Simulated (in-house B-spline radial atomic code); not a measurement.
**Ionising Es VII (Es6+) with different functionals**

Computed with a B-spline radial code for spherical atoms: four-component Dirac-Coulomb Hamiltonian, Fermi nucleus of rms radius 5.85048 fm, spin-restricted, spherical fractional occupations for the functionals, and exact exchange of hybrids averaged over the configuration. The ionisation energy is the difference of two self-consistent energies, [Rn] 5f7 → [Rn] 5f6, without Breit or QED terms; ε is the level of the shell that loses the electron (mean over j). The electron is taken from both j subshells in proportion to 2j + 1, so the result is a j average, not the step between ground levels.

```json
{"method": "BHandHLYP", "rung": "global hybrid", "ΔSCF (eV)": "95.13", "-ε(5f) (eV)": "91.42"}
{"method": "B3LYP", "rung": "global hybrid", "ΔSCF (eV)": "95.66", "-ε(5f) (eV)": "88.30"}
{"method": "LC-wPBE", "rung": "range-separated hybrid", "ΔSCF (eV)": "95.76", "-ε(5f) (eV)": "91.46"}
{"method": "wB97X", "rung": "range-separated hybrid", "ΔSCF (eV)": "95.55", "-ε(5f) (eV)": "91.30"}
```

(1) Among the functionals, which spreads more, the ΔSCF values or the orbital energies?

(2) How do they compare with the NIST value?

Answers

(1) The orbital energies: ΔSCF values span about 0.63 eV and the orbital energies 3.16 eV; here energy differences depend much less on the functional than eigenvalues do.

(2) NIST lists 97 eV ± 2 (tabulated theory, ground level to ground level). Errors run from -1.87 to -1.24 eV; all lie within about twice that uncertainty, so the table can't rank the methods.

Run times: 4 timed runs behind this needed 2.6 to 9.9 s of wall time each, on one thread (processor not recorded).
